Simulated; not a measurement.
Rn LXXII, 15 electrons, occupied as [Ne] 3s2 3p3. All-electron calculation, Dirac Kohn-Sham, relativistic LDA (MacDonald-Vosko exchange, VWN5 correlation), spin-unpolarised, spherical densities, finite nucleus; open shells fill j = l - 1/2 first; Fermi nuclear charge, rms radius 5.6915 fm. Program: a radial shooting solver on a logarithmic mesh with Libxc functionals.

Normalised radial functions P(r) = r R(r) (large component), r in bohr:

r           3p3/2
0.001237   0.0153
0.001535   0.0228
0.001905   0.0338
0.002365   0.0499
0.002935   0.0734
0.003642   0.1073
0.004485   0.1535
0.005566   0.2206
0.006908   0.3133
0.008573   0.4385
0.01064    0.6025
0.01321    0.8084
0.01639    1.0523
0.02034    1.3169
0.02525    1.5639
0.03108    1.7243
0.03858    1.7211
0.04788    1.4431
0.05942    0.8137
0.07375   -0.1543
0.09153   -1.2980
0.1136    -2.2998
0.141     -2.7977
0.175     -2.6006
0.2154    -1.8926
0.2674    -1.0244
0.3318    -0.3955
0.4118    -0.1017
0.5111    -0.0159

3p3/2: eigenvalue -8633.5 eV, 1 radial node at r = 0.0715 bohr, <r> = 0.155 bohr, 90 % of the charge inside 0.231 bohr.

Run time: the calculation behind this took 0.05 s on one thread (processor not recorded).
